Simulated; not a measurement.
Starting geometry of a relaxation: [TiOF]+, start shape: bent 120.

```xyz
3

Ti     0.0402     0.0000    -0.7174
O      1.8439     0.0000     0.3239
F     -1.8841     0.0000     0.3935
```
Charge +1, spin multiplicity 1.

Method: PBE/def2-TZVP, restricted as run.

After 8 energy evaluations the energy has fallen by 486.2 kJ/mol and the intended bonds are there, in a shape that is bent, 107°. The end point (Cs): minimum.

Final geometry:
Bond lengths (Å): Ti1–O2 1.575, Ti1–F3 1.730; angles (°): O2–Ti1–F3 106.8.

Bonds are judged by distance (1.2 times the sum of covalent radii, 1.32 for bridging hydrogen, 1.5 where pieces are held stiffly; atoms across a flat four-ring of two O, N, S or halogen bridges, and doubly bridged s-block atoms, are not joined).
